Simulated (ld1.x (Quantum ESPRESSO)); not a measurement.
# Before and after: TM potential for Pu

| Property | Result |
| --- | --- |
| Element | plutonium |
| Generator | ld1.x (Quantum ESPRESSO) 7.5 |
| Type | norm-conserving Troullier–Martins (Kleinman–Bylander form) |
| Functional | PBEsol |
| Relativity | scalar-relativistic |
| Frozen core | [Rn] |
| Valence charge | 8 |
| Reference configuration | 5f6 6d0 7s2 7p0 |
| Partial waves | 7s (bound): rc 3.75 bohr; 7p (bound, empty): rc 3.85 bohr; 5f (bound): rc 1.25 bohr; 6d (bound, empty): rc 3.55 bohr |
| Local potential | the d channel |
| Core correction | a·sin(br)/r model core inside 0.65 bohr |

Change: reference 5f6 6d0 7s1.75 7p0.

Cutoffs: the cutoffs (Ry, on a coarse ladder) from which the occupation-weighted sum of valence levels, in a spherical-Bessel basis at the reference potential, stays within 10 and 1 mRy of its value at 400 Ry; they do not see the model core or the augmentation charge, which bear on the density cutoff. Errors are all-electron minus pseudo energies relative to the spin-unpolarised reference configuration.

Task: What does the change do?

Result: The potential gets neither clearly harder nor softer (140 Ry and 160 Ry → 140 Ry and 160 Ry); both files keep a bound ghost (s); the number of tests that count goes from 6 to 7.

```tsv
quantity	base	changed
cutoff, loose	140 Ry	140 Ry
cutoff, tight	160 Ry	160 Ry
bound ghosts	s	s
tests counted (converged, no solver errors)	6 of 7	7 of 7
s: phases at 4.21 bohr within 0.05 rad from the reference energy up to (Ry; the scan ends near 5)	1.5	1.4
p: phases at 4.21 bohr within 0.05 rad from the reference energy up to (Ry; the scan ends near 5)	0.0	-0.0
d: phases at 4.21 bohr within 0.05 rad from the reference energy up to (Ry; the scan ends near 5)	1.1	1.0
f: phases at 4.21 bohr within 0.05 rad from the reference energy up to (Ry; the scan ends near 5)	0.7	0.6
```

Base: Tests not counted: 5f5 6d1 7s1 7p0 (solver errors, printed error -383 eV). These tests converged, but a pseudo level misses the all-electron one widely, so the file describes the atom poorly there or has found another state: 5f6 6d0 7s0 7p0: empty 7p by 2.3 eV (a node warning on the way). A true bound ghost makes a file unfit for plane-wave use even where its test errors are small: the radial tests pick states by their node count and pass the ghost by. Where a test does run into it, the solver fails or the error is huge.

The phases are scanned on a grid, which can step over a narrow ghost, so a range of agreement may be shorter than given.

Run times: of two timed runs behind this, the shorter took 2.8 s of wall time and the longer 3.6 s, on one thread (processor not recorded).
